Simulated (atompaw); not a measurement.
**La: variants of one PAW (atompaw) potential**

Base potential:

```json
{
 "Element": "lanthanum",
 "Generator": "atompaw 4.2.0.5",
 "Type": "PAW",
 "Functional": "LDA (PW92)",
 "Relativity": "scalar-relativistic",
 "Frozen core": "[Kr] 4d10",
 "Valence charge": "11",
 "Reference configuration": "4f0 5s2 5p6 5d1 6s1.5 6p0 (charge +0.5)",
 "Partial waves": "5s (bound): rc 2.50 bohr; 6s (bound): rc 3.00 bohr; 5p (bound): rc 2.15 bohr; 6p (bound, empty): rc 2.65 bohr; 5d (bound): rc 3.00 bohr; 5d channel at 1.9 Ry: rc 3.00 bohr; 4f (bound, empty): rc 1.95 bohr; 4f channel at 0.3 Ry: rc 1.95 bohr",
 "Local potential": "bessel scheme, radius 2.55 bohr",
 "Core correction": "smooth core density matched at 1.90 bohr",
 "Augmentation charge": "besselshape compensation charge, radius 2.20 bohr; PAW radius 3.00 bohr; waves and projectors: custom rrkj gramschmidtortho"
}
```

All-electron outer shells of the reference configuration (LDA (PW92), scalar-relativistic, ld1.x):

```tsv
shell	level (eV)	outermost node (bohr)	outermost maximum (bohr)
4p	-202.44	0.34	0.63
4d	-106.66	0.32	0.68
5s	-41.89	0.77	1.41
5p	-25.28	0.83	1.58
4f	-7.40	–	0.75
6s	-6.13	1.85	3.65
5d	-5.84	0.95	2.21
6p	-3.41	2.19	4.63
```

Cutoffs, loose and tight: the cutoffs (Ry, on a coarse ladder) from which the occupation-weighted sum of valence levels, in a spherical-Bessel basis at the reference potential, stays within 10 and 1 mRy of its value at 400 Ry. They see the waves, projectors and local potential, not the compensation charge or the core. A dash means not determined.

For the base: The cutoffs count occupied waves only; the empty 4f level needs 30 Ry at the loose tolerance.

```csv
change,outcome,"cutoff, loose","cutoff, tight",bound ghosts
base,generated,15 Ry,30 Ry,none
functional PBE,generated,15 Ry,25 Ry,none
wave 6s (bound): rc 3.00 bohr becomes 6s (bound): rc 2.20 bohr,generated,15 Ry,25 Ry,none
reference 4f0 5s2 5p6 5d1.5 6s1.5 6p0,generated,15 Ry,30 Ry,none
core correction smooth core density matched at 2.56 bohr,"generated, no UPF (negative core plus compensation charge)",15 Ry,30 Ry,none
wave 6p (bound): rc 2.65 bohr becomes 6p (bound): rc 1.58 bohr,generated,15 Ry,30 Ry,none
"augmentation besselshape compensation charge, radius 2.28 bohr; PAW radius 3.00 bohr; waves and projectors: custom rrkj gramschmidtortho",generated,15 Ry,30 Ry,none
wave 5d channel at 1.9 Ry: rc 3.00 bohr becomes 5d channel at -0.05 Ry: rc 3.00 bohr,generated,15 Ry,30 Ry,none
"augmentation besselshape compensation charge, radius 2.20 bohr; PAW radius 3.00 bohr; waves and projectors: custom rrkj vanderbiltortho",generated,15 Ry,30 Ry,none
"local potential bessel scheme, radius 2.00 bohr",failed: atompaw: The overlap operator has at least one negative eigenvalue!,–,–,–
```

Timing: 9 timed runs behind this (1 unconverged or failed) lasted 7.2 to 11 s of wall time each (median 7.8 s), on one thread (processor not recorded).
